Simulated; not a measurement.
The numbers below are computed, except where a source is named.
V2+, 21 electrons, occupied as [Ne] 3s1 3p6 3d3 4f1 (not the ground configuration). Level of theory: Dirac Kohn-Sham, exchange-only PBE, spin-unpolarised, spherical densities, finite nucleus; open shells are shared between the two j in proportion to 2j + 1; Fermi nuclear charge, rms radius 3.6002 fm (a radial shooting solver on a logarithmic mesh with Libxc functionals).

Normalised radial functions P(r) = r R(r) (large component), r in bohr:

```
   r/bohr * 3s1/2, o 3d3/2 (the largest magnitude, 1.12, reaches the edge; | marks zero, & curves that meet)
 0.002184                             o*
 0.002913                             o *
 0.003885                             o *
 0.005181                             o  *
  0.00691                             o   *
 0.009217                             o   *
  0.01229                             o     *
   0.0164                             o      *
  0.02187                             o       *
  0.02917                             o       *
   0.0389                             o       *
  0.05189                             o      *
   0.0692                             o   *
   0.0923                            *|o
   0.1231                      *      | o
   0.1642                *            |  o
    0.219              *              |     o
   0.2921                   *         |        o
   0.3896                             |*            o
   0.5196                             |               * o
    0.693                             |                    o    *
   0.9243                             |                     o    *
    1.233                             |                  &
    1.644                             |        *    o
    2.193                             |  *     o
    2.925                             |*  o
    3.901                             *o
    5.203                             &
     6.94                             &
    9.256                             &
    12.35                             &
    16.47                             &
```

3s1/2: eigenvalue -98.744 eV, 2 radial nodes at r = 0.0870, 0.379 bohr, <r> = 0.934 bohr, 90 % of the charge inside 1.39 bohr. 3d3/2: eigenvalue -31.921 eV, 0 radial nodes, <r> = 1.17 bohr, 90 % of the charge inside 1.95 bohr.

The run behind this took 0.14 s on one thread (processor not recorded).
